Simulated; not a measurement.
Results of a calculation; reference values are marked as such.
All-electron atom: the boron ion B2+ in [He] 2p1 (not the ground configuration). Code: a radial shooting solver on a logarithmic mesh with Libxc functionals. Model: non-relativistic Kohn-Sham, PBE, spin-unpolarised, spherical densities, point nucleus; without spin polarisation the odd electron is poorly described.

Local quantities along the radius. ELF = 1/(1 + alpha^2) is the electron localisation function; alpha = (tau - tau_W)/tau_unif compares the Pauli kinetic energy density with that of the uniform gas; -r V(r) is the screened charge that the Kohn-Sham potential presents (atomic units); r v_xc is r times the local exchange-correlation potential (hartree bohr).

r (bohr),ELF,alpha,-r V(r),r v_xc
0.01363,1.000,0.001098,4.946,-0.08353
0.01665,1.000,0.001143,4.927,-0.09499
0.02034,1.000,0.001202,4.904,-0.1087
0.02484,1.000,0.001277,4.875,-0.1249
0.03059,1.000,0.001379,4.839,-0.1449
0.03736,1.000,0.001511,4.795,-0.1675
0.04563,1.000,0.001690,4.742,-0.1936
0.05574,1.000,0.001937,4.678,-0.2236
0.06808,1.000,0.002288,4.601,-0.2572
0.08382,1.000,0.002830,4.504,-0.2959
0.1024,1.000,0.003635,4.395,-0.3359
0.125,1.000,0.004934,4.269,-0.3773
0.1527,1.000,0.007160,4.128,-0.4179
0.1865,1.000,0.01126,3.973,-0.4549
0.2297,1.000,0.01997,3.801,-0.4854
0.2805,0.998,0.03891,3.631,-0.5022
0.3426,0.993,0.08645,3.458,-0.5027
0.4185,0.953,0.2209,3.288,-0.4857
0.5152,0.694,0.6641,3.123,-0.4580
0.6293,0.213,1.922,2.987,-0.4379
0.7686,0.055,4.149,2.866,-0.4230
0.9388,0.043,4.736,2.725,-0.3834
1.147,0.083,3.318,2.675,-0.4286
1.412,0.150,2.376,2.642,-0.4834
1.724,0.175,2.174,2.570,-0.4798
2.106,0.147,2.405,2.478,-0.4346
2.572,0.091,3.161,2.409,-0.3919
3.142,0.038,5.038,2.369,-0.3637
3.869,0.009,10.53,2.296,-0.2950
4.725,0.001,28.94,2.191,-0.1905
5.771,0.000,113.7,2.098,-0.09795

On this mesh the ELF has minima near r = 0.85 bohr, which separate the shells, and maxima near 1.7 (0.17).

Self-consistent cycle (total energy in hartree, residual of the potential): 1: -23.034419, 2e+00; 2: -23.092428, 1e+00; 3: -23.139953, 2e-02; 4: -23.139989, 9e-03; 5: -23.139994, 9e-04; 6: -23.139994, 5e-05; 7: -23.139994, 1e-05; 8: -23.139994, 2e-07; 9: -23.139994, 1e-07; 10: -23.139994, 5e-08; 11: -23.139994, 3e-08; 12: -23.139994, 1e-09.

Time and hardware: the calculation behind this took 0.05 s (wall time) on one thread (processor not recorded).
